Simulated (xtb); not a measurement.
xtb input (GFN2-xTB):

```bash
xtb mol.xyz --gfn 2 --ohess tight --chrg 1 --uhf 0
```
mol.xyz:
```
17

C     -0.53167858     1.39380613    -0.53331552
C     -0.41573274    -0.12726349    -0.38114306
C     -1.74228801    -0.71131327     0.12339779
C      0.73143334    -0.57965605     0.61685884
N      2.01977193    -0.09372548     0.09496957
H      0.34217196     1.78313350    -0.93485032
H     -0.75788583     1.85949637     0.48244925
H     -1.40160586     1.59619808    -1.21953425
H     -0.21926346    -0.58977275    -1.32386311
H     -1.67697131    -1.81835821     0.19214352
H     -2.52922942    -0.47013200    -0.58850264
H     -2.01914689    -0.37121977     1.10507753
H      0.74489577    -1.63103935     0.73009574
H      0.53810463    -0.08720429     1.58394466
H      2.20696252    -0.49310904    -0.76729386
H      2.75402531    -0.47907827     0.72728692
H      1.97492043     0.88783868     0.06075166
```

End of the output:

```
       2    185.29    -0.67813 ( 99.47%)    -0.66831 (  0.53%)    -0.67808
       3    205.64    -0.62075 ( 99.65%)    -0.63745 (  0.35%)    -0.62080
       4    233.26    -0.55269 ( 99.79%)    -0.60015 (  0.21%)    -0.55279
       5    255.02    -0.50556 ( 99.85%)    -0.57374 (  0.15%)    -0.50566
   ------------------------------------------------------------------------

   temp. (K)  partition function   enthalpy   heat capacity  entropy
                                   cal/mol     cal/K/mol   cal/K/mol   J/K/mol
 298.15  VIB   28.1                 2713.887     19.267     15.674
         ROT  0.108E+06              888.752      2.981     26.020
         INT  0.305E+07             3602.640     22.248     41.693
         TR   0.618E+27             1481.254      4.968     38.809
         TOT                        5083.8935    27.2158    80.5018   336.8197

       T/K    H(0)-H(T)+PV         H(T)/Eh          T*S/Eh         G(T)/Eh
   ------------------------------------------------------------------------
    298.15    0.810170E-02    0.167309E+00    0.382490E-01    0.129060E+00
   ------------------------------------------------------------------------

         :::::::::::::::::::::::::::::::::::::::::::::::::::::
         ::                  THERMODYNAMIC                  ::
         :::::::::::::::::::::::::::::::::::::::::::::::::::::
         :: total free energy         -17.043831404625 Eh   ::
         ::.................................................::
         :: total energy              -17.172891130238 Eh   ::
         :: zero point energy           0.159207045016 Eh   ::
         :: G(RRHO) w/o ZPVE           -0.030147319403 Eh   ::
         :: G(RRHO) contrib.            0.129059725613 Eh   ::
         :::::::::::::::::::::::::::::::::::::::::::::::::::::

optimized geometry written to: xtbopt.xyz

           -------------------------------------------------
          | TOTAL ENERGY              -17.172891130238 Eh   |
          | TOTAL ENTHALPY            -17.005582385245 Eh   |
          | TOTAL FREE ENERGY         -17.043831404625 Eh   |
          | GRADIENT NORM               0.000159462572 Eh/α |
          | HOMO-LUMO GAP               8.685564328385 eV   |
           -------------------------------------------------

------------------------------------------------------------------------
------------------------------------------------------------------------
 total:
 SCF:
 ANC optimizer:
 analytical hessian:
```
